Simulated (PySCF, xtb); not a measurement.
In(Cl)(OH)(OMe) (CH4ClInO2), SMILES [Cl][In]([OH])[O]C. One conformer was computed; it need not be the lowest.

Harmonic wavenumbers (cm⁻¹) from GFN2-xTB run with xtb 6.7.1 at its own minimum, in rising order: 55, 64, 67, 108, 132, 215, 277, 298, 373, 423, 696, 1015, 1119, 1128, 1392, 1446, 1461, 2903, 2912, 2932, 3636.

Problem. What does PBE-D3(BJ)/def2-SVP (PySCF) give at its own minimum? (Estimate from the structure and the level; the computed values follow.)

Solution. 39, 69, 79, 99, 143, 227, 281, 353, 514, 578, 844, 1063, 1124, 1136, 1410, 1412, 1427, 2902, 2970, 3001, 3690. Paired by order, the mean absolute difference is 43 cm⁻¹ and the zero-point energies are 32.4 and 33.4 kcal/mol.
